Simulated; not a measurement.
Dispersion coefficients C6 (hartree bohr^6) between ground-configuration atoms and ions, from the Casimir-Polder integral (3/pi) of alpha_A(iw) alpha_B(iw). Method: non-relativistic Kohn-Sham, LDA (Slater exchange, Perdew-Wang correlation), spin-polarised, spherical densities, point nucleus; open shells are filled with parallel spins first; computed with a radial shooting solver on a logarithmic mesh with Libxc functionals. Response by self-consistent Sternheimer equations with the Hartree and adiabatic LDA kernel. For heavy and open-shell atoms this level of theory can miss by tens of per cent.

C6        K    Ca+   Sc2+   Ti3+    V4+    Cr5+    Mn6+    Fe7+    Co8+
K      3308
Ca+    1185  475.3
Sc2+  125.5  61.92  14.68
Ti3+  64.47  33.41  9.208  5.996
V4+   41.73  22.02  6.489  4.311  3.139
Cr5+  29.60  15.78  4.838  3.257  2.393   1.837
Mn6+  22.09  11.85  3.738  2.541  1.880   1.451   1.151
Fe7+  17.05  9.199  2.962  2.030  1.510   1.171  0.9323  0.7574
Co8+  13.49  7.312  2.394  1.651  1.234  0.9603  0.7673  0.6252  0.5173

Static polarisabilities (bohr^3): K ([Ar] 4s1) 259.9, Ca+ ([Ar] 4s1) 69.11, Sc2+ ([Ar] 3d1) 4.944, Ti3+ ([Ar] 3d1) 2.306, V4+ ([Ar] 3d1) 1.444, Cr5+ ([Ar] 3d1) 1.007, Mn6+ ([Ar] 3d1) 0.7426, Fe7+ ([Ar] 3d1) 0.5683, Co8+ ([Ar] 3d1) 0.4467. The combination rule 2 Ca Cb / ((alpha_b/alpha_a) Ca + (alpha_a/alpha_b) Cb) gives 58.34 for Ca+-Sc2+, against 61.92 from the integral.

Run times: 9 timed runs behind this needed 0.44 to 3 s of wall time each (median 0.46 s), on one thread (processor not recorded).
